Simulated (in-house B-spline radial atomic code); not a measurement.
Successive ionisation energies of fermium; each step leads to the configuration of the next row (after the last: [Xe] 4f14 5d2). NIST's values go from ground level to ground level; the uncertainty of those that are theory runs from under 0.1 % in few-electron ions to several per cent in heavy many-electron ones. Computed with a radial B-spline atomic code at the basis-set limit: non-relativistic Hartree-Fock, average of the configuration, point nuclei.

This level leaves out relativity, spin-orbit splitting included, which matters for heavy ions.

```tsv
ion	configuration	ionisation energy (eV)	tabulated value (eV)	tabulated kind	computed minus tabulated (eV)	highest orbital	largest mean radius (bohr)
Fm25+	[Xe] 4f14 5d7	725.3	716	tabulated theory	9.3	5d	0.67125
Fm26+	[Xe] 4f14 5d6	?	?	tabulated theory	?	?	?
Fm27+	[Xe] 4f14 5d5	?	?	tabulated theory	?	?	?
Fm28+	[Xe] 4f14 5d4	827.6	837	tabulated theory	-9.4	5d	0.65611
Fm29+	[Xe] 4f14 5d3	862.5	871	tabulated theory	-8.5	5d	0.65128
```

Fill in the row of Fm26+.

ionisation energy (eV): 759.0; tabulated value (eV): 749; computed minus tabulated (eV): 10.0; highest orbital: 5d; largest mean radius (bohr): 0.66609.

Fill in the row of Fm27+.

ionisation energy (eV): 793.1; tabulated value (eV): 782; computed minus tabulated (eV): 11.1; highest orbital: 5d; largest mean radius (bohr): 0.66105.

Timing: 6 timed runs behind this took 0.07 to 0.12 s of wall time each (median 0.12 s), on one thread (processor not recorded).
